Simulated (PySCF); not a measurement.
Geometry:
| atom | x (Å) | y (Å) | z (Å) |
| --- | --- | --- | --- |
| W1 | 0.004 | 0.001 | -0.308 |
| C2 | 0.002 | -0.014 | 1.975 |
| O3 | -0.955 | -0.032 | 2.723 |
| H4 | 1.026 | -0.005 | 2.488 |
| C5 | -0.028 | 0.008 | -2.334 |
| O6 | -0.048 | 0.008 | -3.494 |
| C7 | 2.049 | 0.017 | -0.318 |
| O8 | 3.204 | 0.022 | -0.320 |
| C9 | -2.056 | -0.018 | -0.237 |
| O10 | -3.206 | -0.028 | -0.208 |
| C11 | -0.021 | 2.037 | -0.070 |
| O12 | -0.032 | 3.172 | 0.138 |
| C13 | 0.016 | -2.036 | -0.093 |
| O14 | 0.026 | -3.174 | 0.102 |

Total charge -1.

Geometry: PBE0-D3(BJ)/def2-SVP; GIAO shifts from PySCF, gas phase, scalar relativity only through the core potential, averaged over equivalent atoms.

At PBE0/pcSseg-1 (def2-TZVP on W) (249 basis functions, 49 s wall time on 1 thread of an AMD EPYC 9B45, shared host):
| atoms | δ (ppm) |
| --- | --- |
| C2 | 288.9 |
| C5 | 233.7 |
| C7/C9/C11/C13 | 224.3 |
| O3 | 944.5 |
| O6 | 433.7 |
| O8/O10/O12/O14 | 408.3 |
| H4 | 14.63 |

Referencing at the same level of theory: ¹³C (184.41 ppm), ¹H (31.27 ppm) against TMS; ¹⁷O (334.56 ppm) against H2O.

Task: Estimate the result of repeating the calculation with B3LYP/pcSseg-1 (def2-TZVP on W).

Result: 
| atoms | δ at B3LYP/pcSseg-1 (def2-TZVP on W) | change |
| --- | --- | --- |
| C2 | 290.5 | +1.6 |
| C5 | 234.6 | +0.9 |
| C7/C9/C11/C13 | 224.5 | +0.2 |
| O3 | 938.0 | -6.5 |
| O6 | 436.0 | +2.3 |
| O8/O10/O12/O14 | 409.5 | +1.2 |
| H4 | 14.58 | -0.05 |

δ = σ(ref) − σ, references computed at the same level: ¹³C (σ = 179.24 ppm), ¹H (σ = 31.38 ppm) vs TMS; ¹⁷O (σ = 334.04 ppm) against H2O.

The largest change is at O3 (oxygen bonded to C). Cost: 249 basis functions, 38 s wall time on 1 thread of an AMD EPYC 9B45, shared host. The order of the carbon signals is the same at both levels.

W is described by an effective core potential, so it has no shielding of its own here; spin–orbit effects on the atoms bonded to it, which can be large, are absent, and the values of these neighbours are rough. The averaged O atoms aren't alike in the static structure (σ from -82 to -65 ppm); the average presumes fast exchange among these sites. Unscaled 17O shifts of doubly bonded oxygen tend to come out too high, by tens of ppm or more. Experimental scales use liquid or dissolved standards, which lie at an offset from isolated H2O (liquid H2O: subtract about 36 ppm).
